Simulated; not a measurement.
An input meant for Ga₆P₅H₁₈⁻, a cluster cut from wurtzite GaP (hydrogen-capped) (charge -1, singlet).

```yaml
crystal:
  periodic: [false, false, false]
  atoms:
    - {symbol: Ga, position_ang: [0.170950, -2.326384, -1.881159]}
    - {symbol: P, position_ang: [-1.682436, -0.972144, -1.113040]}
    - {symbol: P, position_ang: [0.180344, -2.044117, 1.994179]}
    - {symbol: Ga, position_ang: [-1.894534, -1.093888, 1.232060]}
    - {symbol: Ga, position_ang: [-1.931748, 1.309121, -1.882468]}
    - {symbol: P, position_ang: [-1.685822, 1.178905, 1.992727]}
    - {symbol: P, position_ang: [1.996783, -1.002702, -1.046641]}
    - {symbol: Ga, position_ang: [2.429631, -1.351196, 1.273984]}
    - {symbol: Ga, position_ang: [2.186912, 1.265619, -1.845915]}
    - {symbol: P, position_ang: [0.125762, 2.231262, -1.046594]}
    - {symbol: Ga, position_ang: [0.044785, 2.774888, 1.275492]}
    - {symbol: H, position_ang: [0.112434, -3.707046, -1.078140]}
    - {symbol: H, position_ang: [0.168093, -2.341306, -3.468628]}
    - {symbol: H, position_ang: [-2.868242, -1.658044, -1.535712]}
    - {symbol: H, position_ang: [0.018770, -3.445707, 1.764627]}
    - {symbol: H, position_ang: [0.103871, -2.079141, 3.425752]}
    - {symbol: H, position_ang: [-3.149210, -1.820383, 1.875493]}
    - {symbol: H, position_ang: [-1.944579, 1.314112, -3.469922]}
    - {symbol: H, position_ang: [-3.158337, 1.947770, -1.081213]}
    - {symbol: H, position_ang: [-2.979302, 1.739774, 1.757601]}
    - {symbol: H, position_ang: [-1.759497, 1.131829, 3.424049]}
    - {symbol: H, position_ang: [3.131446, -1.653739, -1.633432]}
    - {symbol: H, position_ang: [3.324573, -2.643938, 1.516652]}
    - {symbol: H, position_ang: [2.686493, -0.026972, 2.096094]}
    - {symbol: H, position_ang: [2.143264, 1.239823, -3.435687]}
    - {symbol: H, position_ang: [3.402987, 1.969501, -1.097995]}
    - {symbol: H, position_ang: [0.127156, 3.540512, -1.630904]}
    - {symbol: H, position_ang: [1.317946, 2.324201, 2.094843]}
    - {symbol: H, position_ang: [-0.618513, 4.199378, 1.523887]}
basis:
  gaussian: {orbitals: def2-TZVP, fitting: {mean_field: def2-universal-jkfit}}
total_charge: -1
magnetization: {spin_polarized: true, initial_magnetization: 6}
hamiltonian: {xc: {name: B3LYP5}}
scf: {omitted_lower_state_checks: [starts]}
output: {forces: true}
```

```sh
$ dft run in.yaml --threads 2 --pin off --events-out ev --progress --plain --max-ram 32768MiB --backend cuda --devices 0, --max-vram 18GiB
```

It prints (some lines left out):

```
Functional definition: B3LYP5
2560 factors; integrals over basis functions are off by at most 6.4e-1 eV
mean field evaluation 1: about -360973.7611 eV, gradient 5.0e1 eV
mean field evaluation 2: about -360966.1533 eV, gradient 7.4e1 eV
mean field evaluation 4: about -360978.0433 eV, gradient 1.6e1 eV
mean field evaluation 8: about -360980.2077 eV, gradient 4.5e-1 eV
mean field evaluation 16: about -360980.2479 eV, gradient 3.5e-1 eV
mean field evaluation 32: about -360980.2527 eV, gradient 4.5e-6 eV
mean field -360980.25268098 eV, -13265.7796048228 hartree, gradient 4.5e-6 eV, S^2 12.013674; 0 other end points of the search recorded, 0 dependent functions left out
reference -360980.25320448 eV, -13265.7796240611 hartree; 143, 137 occupied and 438, 444 virtual orbitals, 2560 factors
Total energy: -360980.25320448 eV, -13265.7796240611 hartree
Atom 0 at     0.170950    -2.326384    -1.881159 Å, force    -0.355311    -0.994948    -1.227521 eV/Å
Atom 1 at    -1.682436    -0.972144    -1.113040 Å, force    -0.287716    -0.180501     1.499442 eV/Å
Atom 2 at     0.180344    -2.044117     1.994179 Å, force    -0.272634    -0.020807    -0.213854 eV/Å
Atom 3 at    -1.894534    -1.093888     1.232060 Å, force    -0.127857    -0.070531     0.140047 eV/Å
Atom 4 at    -1.931748     1.309121    -1.882468 Å, force    -0.976849     0.208508    -1.238782 eV/Å
Atom 5 at    -1.685822     1.178905     1.992727 Å, force    -0.152784    -0.255028    -0.231289 eV/Å
Atom 6 at     1.996783    -1.002702    -1.046641 Å, force     0.680652     0.458333     1.613679 eV/Å
Atom 7 at     2.429631    -1.351196     1.273984 Å, force     0.235473    -0.131609     0.061696 eV/Å
Atom 8 at     2.186912     1.265619    -1.845915 Å, force     0.598296     0.292819    -1.348313 eV/Å
Atom 9 at     0.125762     2.231262    -1.046594 Å, force     0.630377     0.353543     1.627987 eV/Å
Atom 10 at     0.044785     2.774888     1.275492 Å, force     0.038295     0.257216     0.051548 eV/Å
Atom 11 at     0.112434    -3.707046    -1.078140 Å, force     0.090107    -0.151031     0.272197 eV/Å
Atom 12 at     0.168093    -2.341306    -3.468628 Å, force     0.060004    -0.070252    -0.097201 eV/Å
Atom 13 at    -2.868242    -1.658044    -1.535712 Å, force    -0.421060    -0.237421    -0.296585 eV/Å
Atom 14 at     0.018770    -3.445707     1.764627 Å, force     0.152460    -0.269505     0.227290 eV/Å
Atom 15 at     0.103871    -2.079141     3.425752 Å, force     0.082574    -0.086213    -0.288286 eV/Å
Atom 16 at    -3.149210    -1.820383     1.875493 Å, force     0.024028     0.018935    -0.045406 eV/Å
Atom 17 at    -1.944579     1.314112    -3.469922 Å, force    -0.044924     0.080156    -0.090894 eV/Å
Atom 18 at    -3.158337     1.947770    -1.081213 Å, force    -0.085950     0.162363     0.272120 eV/Å
Atom 19 at    -2.979302     1.739774     1.757601 Å, force    -0.162951     0.276088     0.228046 eV/Å
Atom 20 at    -1.759497     1.131829     3.424049 Å, force    -0.031060     0.122929    -0.281001 eV/Å
Atom 21 at     3.131446    -1.653739    -1.633432 Å, force     0.316936    -0.105778    -0.375760 eV/Å
Atom 22 at     3.324573    -2.643938     1.516652 Å, force    -0.003158     0.023850    -0.013865 eV/Å
Atom 23 at     2.686493    -0.026972     2.096094 Å, force    -0.018689     0.053687    -0.115007 eV/Å
Atom 24 at     2.143264     1.239823    -3.435687 Å, force     0.036937     0.036353     0.084324 eV/Å
Atom 25 at     3.402987     1.969501    -1.097995 Å, force    -0.117400    -0.060460     0.280980 eV/Å
Atom 26 at     0.127156     3.540512    -1.630904 Å, force     0.062047     0.333669    -0.376595 eV/Å
Atom 27 at     1.317946     2.324201     2.094843 Å, force     0.030389    -0.032793    -0.103767 eV/Å
Atom 28 at    -0.618513     4.199378     1.523887 Å, force     0.019767    -0.011571    -0.015231 eV/Å
Dipole moment:    -0.133401    -0.070060     0.393164 e Å
Checks for a lower state left out: starts
```

In this input the spin is set far too high (6 unpaired electrons typed, 0 in the singlet as meant). Self-consistency was reached. The result belongs to that input, not to the species as meant.

The highest occupied level of an anion often lies above zero with these methods, and sets without diffuse functions describe the outer electron poorly.

Time and hardware: the run behind this (29 atoms in its input) took 37 s on one NVIDIA H100 GPU, with 2 threads of AMD EPYC 7R13. The host and GPU were shared, and the program was a development build.
